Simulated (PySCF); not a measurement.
C4H3FS, SMILES c1c(ccs1)F. Heavy atoms are numbered as in [F:1][c:2]1[cH:3][cH:4][s:5][cH:6]1. Hydrogens are named by the atom that carries them.

The structure is a stationary point at B3LYP-D3(BJ)/def2-SVP.

These are PBE0/def2-TZVP (PySCF) values and carry that method's errors.

ESP charges are fitted to the potential on shells at 1.4 to 2.0 van der Waals radii. Atomic charges (e), one atom of each kind:

| atom | ESP fit | IAO | Mulliken | meta-Löwdin |
|---|---|---|---|---|
| F1 | -0.19 | -0.27 | [?] | -0.26 |
| C2 | 0.36 | 0.27 | [?] | 0.27 |
| C3 (CH) | -0.24 | -0.22 | [?] | -0.18 |
| C4 (CH) | -0.29 | -0.31 | -0.15 | -0.26 |
| S5 | 0.09 | 0.37 | [?] | 0.31 |
| C6 (CH) | -0.41 | -0.39 | -0.20 | -0.33 |
| H on C3 | 0.19 | 0.17 | 0.14 | 0.14 |
| H on C4 | 0.23 | 0.18 | 0.16 | 0.15 |
| H on C6 | 0.26 | 0.19 | 0.16 | 0.16 |

**Question.** Some entries are withheld; supply them. (Estimate from the structure and the level; the computed values follow.)

**Answer.** 
- F1, Mulliken: -0.19
- C2, Mulliken: 0.21
- C3 (CH), Mulliken: -0.21
- S5, Mulliken: 0.08

**Question.** Give the Mayer and Wiberg (Löwdin basis) orders of the bonds. (An estimate is asked for; the answer gives what the named calculation found.)

**Answer.** 
```
bond   Mayer  Wiberg
-----  -----  ------
F1–C2   1.06    1.73
C2–C3   1.28    1.39
C3–C4   1.62    1.81
C4–S5   1.27    1.57
C2–C6   1.63    1.74
S5–C6   1.21    1.54
```
